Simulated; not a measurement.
The numbers below are computed, except where a source is named.
All-electron atom: Sg I in [Rn] 5f14 6d4 7s2. Code: a radial shooting solver on a logarithmic mesh with Libxc functionals. Model: scalar-relativistic Kohn-Sham, TASK exchange with Perdew-Wang LDA correlation, spin-unpolarised, spherical densities, finite nucleus; meta-GGA in the generalised Kohn-Sham scheme; Fermi nuclear charge, rms radius 5.97 fm (estimated from 0.836 A^(1/3) + 0.57 fm).

Normalised radial functions P(r) = r R(r), r in bohr:

r	5d	6d
0.0005552	0.0000	0.0000
0.0006463	0.0000	0.0000
0.0007585	0.0000	0.0000
0.0008901	0.0000	0.0000
0.001036	0.0001	0.0000
0.001216	0.0001	0.0000
0.001427	0.0002	0.0000
0.001661	0.0002	0.0001
0.001949	0.0003	0.0001
0.002288	0.0005	0.0001
0.002663	0.0008	0.0002
0.003125	0.0012	0.0003
0.003668	0.0018	0.0005
0.00427	0.0026	0.0007
0.005011	0.0039	0.0011
0.00588	0.0059	0.0016
0.006845	0.0087	0.0023
0.008033	0.0129	0.0035
0.009427	0.0192	0.0052
0.01097	0.0277	0.0075
0.01288	0.0405	0.0109
0.01511	0.0586	0.0158
0.01759	0.0825	0.0223
0.02065	0.1164	0.0314
0.02423	0.1613	0.0436
0.02821	0.2158	0.0582
0.0331	0.2859	0.0771
0.03884	0.3673	0.0990
0.04522	0.4498	0.1211
0.05307	0.5318	0.1430
0.06227	0.5921	0.1588
0.0725	0.6085	0.1626
0.08508	0.5582	0.1481
0.09984	0.4178	0.1090
0.1162	0.1951	0.0479
0.1364	-0.1145	-0.0362
0.1601	-0.4488	-0.1256
0.1863	-0.7131	-0.1937
0.2187	-0.8428	-0.2219
0.2566	-0.7454	-0.1853
0.2987	-0.4248	-0.0876
0.3506	0.0953	0.0607
0.4114	0.6765	0.2130
0.4789	1.1408	0.3122
0.562	1.4142	0.3263
0.6595	1.4225	0.2320
0.7678	1.2281	0.0588
0.901	0.9123	-0.1694
1.057	0.5897	-0.3945
1.231	0.3423	-0.5663
1.445	0.1676	-0.6788
1.695	0.0703	-0.7162
1.973	0.0263	-0.6933
2.316	0.0078	-0.6263
2.718	0.0019	-0.5330
3.164	0.0004	-0.4328
3.713	0.0001	-0.3262
4.357	0.0000	-0.2277
5.072	0.0000	-0.1499
5.952	0.0000	-0.0899
6.985	0.0000	-0.0504
8.132	0.0000	-0.0270
9.543	0.0000	-0.0126

5d: eigenvalue -198.04 eV, 2 radial nodes at r = 0.129, 0.341 bohr, <r> = 0.663 bohr, 90 % of the charge inside 0.960 bohr. 6d: eigenvalue -3.433 eV, 3 radial nodes at r = 0.128, 0.329, 0.802 bohr, <r> = 2.31 bohr, 90 % of the charge inside 3.66 bohr.

Timing: the calculation behind this took 0.27 s of wall time on one thread of Arm Neoverse N1. The host was shared with other jobs, which can slow a run.
